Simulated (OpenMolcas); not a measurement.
**Pa4+: ligand-field states by method**

Pa4+ with 6 ligands (fluoride, chloride on the axis) in tetragonal octahedral coordination (D4h) at 2.21 Å, the axial distance 2.661 Å. A charge of +0.333 e stands 2.8 Å behind each ligand. Ligand basis ANO-RCC-VDZP.

* Program: OpenMolcas 26.06
* Basis: ANO-RCC-VDZP [8s7p5d3f1g]
* Scalar Hamiltonian: DKH2, point nucleus
* Active space: 1 electron in 7 orbitals (5f)
* State averaging: 2S+1 = 2 odd, 7 roots
* Spin-orbit coupling: RASSI with atomic mean-field integrals over the reference wave functions

I. CASSCF
II. SS-CASPT2, IPEA 0.25 Eh, imaginary shift 0.1 Eh (closed shells correlated: 6s 6p and the ligand valence shells)

Spin-free states (labels of D4, the rotations of D4h) in cm-1, each column counted from its own energy of the first state listed:

```csv
State,Degeneracy,I,II
2B1,1,0,0
2E,2,1624,1420
2B2,1,2635,2890
2A2,1,3779,4020
2E,2,6942,7200
```

From I to II, I's first state of the same spin (2E) moves from 1624 to 1420 cm-1, by about -210 cm-1.

With spin-orbit coupling the lowest J multiplet is 3785 (I), 3982 (II) cm-1 wide, a factor of 1.05 from I to II.

χT at 300 K: I 0.21, II 0.21 cm3 K/mol.

Over all roots computed the reference weight is 0.69 to 0.70 in II; a low but even weight reflects the number of correlated electrons. Splittings of an f shell from a small cluster at a set distance can be off by tens of per cent, mostly too small (holds for II). No measured value stands beside these numbers; the geometry was imposed, not optimised, and the real ion may take another.

Of two timed runs behind this (inputs of 7 atoms), the shorter took 22 s of wall time and the longer 41 s, on one thread of Intel Xeon Platinum 8259CL (Skylake/Cascade Lake). Launch command: `OMP_NUM_THREADS=1 MOLCAS_MEM=2457 MOLCAS_PROJECT=a pymolcas a.inp > a.log`. The hosts were shared with other jobs, which can slow a run.
